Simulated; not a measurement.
Consider the substitution at a C–Si bond: `C[SiH2]C(F)F` + HI → `FC(F)I` + `C[SiH3]`.

Gas-phase electronic energies from the program, PBE0-D4/def2-TZVP geometries. CCSD(T)/CBS adds triple-zeta CCSD(T) − MP2 to the extrapolated MP2 energy (def2 sets, frozen cores). This one scheme is used for every species. Functionals use def2-TZVPP. def2 core potentials past Kr. For I outer-core shells are correlated without core-valence functions, which leaves a few kJ/mol of doubt a bond. Each species was taken in one conformer, which may not be the lowest.

`C[SiH2]C(F)F`:

Cartesian coordinates in Å:
```
C 0.961 0.121 1.279
Si 0.475 0.338 -0.508
C -1.310 -0.326 -0.756
F -1.376 -1.640 -0.375
F -1.670 -0.267 -2.073
H 1.982 0.469 1.447
H 0.909 -0.933 1.563
H 0.299 0.687 1.939
H 0.460 1.771 -0.904
H 1.354 -0.429 -1.425
H -2.083 0.209 -0.188
```

HI:

```xyz
2

I    -0.067   -0.655    0.464
H     0.067    0.655   -0.464
```

`FC(F)I`:

Z-matrix (Å, degrees):
```
C
F 1 1.334
I 1 2.153 2 110.0
F 1 1.334 2 108.5 3 -120.3
H 1 1.090 2 110.2 3 119.0
```

`C[SiH3]`:

```xyz
8

C     0.812    0.514    0.226
Si   -0.727   -0.460   -0.202
H     0.636    1.155    1.092
H     1.116    1.147   -0.610
H     1.641   -0.157    0.463
H    -1.140   -1.320    0.939
H    -0.485   -1.335   -1.381
H    -1.855    0.455   -0.527
```

```tsv
level	ΔE (kJ/mol)
PBE-D4	20.2
PBE0	24.8
```

Task: What does CCSD(T)/CBS give? (An estimate is asked.)

Result: The calculation gave: +27.1 kJ/mol. The listed levels differ from it by -6.9, -2.3 kJ/mol.

Largest T1 diagnostic among the species: 0.012.

From PBE to PBE0 (25 % exact exchange), in def2-TZVPP and without D4, ΔE moves by +5.4 kJ/mol. In def2-TZVPP, CCSD(T) changes the Hartree–Fock value by −5.7 kJ/mol (the triples alone add −3.2 kJ/mol) and MP2 changes it by −10.1 kJ/mol.

CCSD(T)/CBS has its own doubt, a few kJ/mol and more with outer-core shells, so smaller differences from it don't rank the levels.

Wall-clock times of runs on species here (2 to 11 atoms): PBE-D4/def2-TZVPP single point (4 runs), 0.4 to 2 s each; PBE0-D4/def2-TZVPP single point (4 runs), 0.35 to 2.1 s each; PBE0-D4/def2-TZVP relaxation (4 runs), 2 to 20 s each; PBE0-D4/def2-TZVP vibrational analysis (3 runs), 3.6 to 48 s each; CCSD(T)/def2-TZVPP single point (4 runs), 0.8 to 82 s each. They ran on 2 to 4 threads of Arm Neoverse V2 or Intel Xeon at 2.6 GHz (where recorded). Some hosts were shared, so the times are rough. The program was a development build.
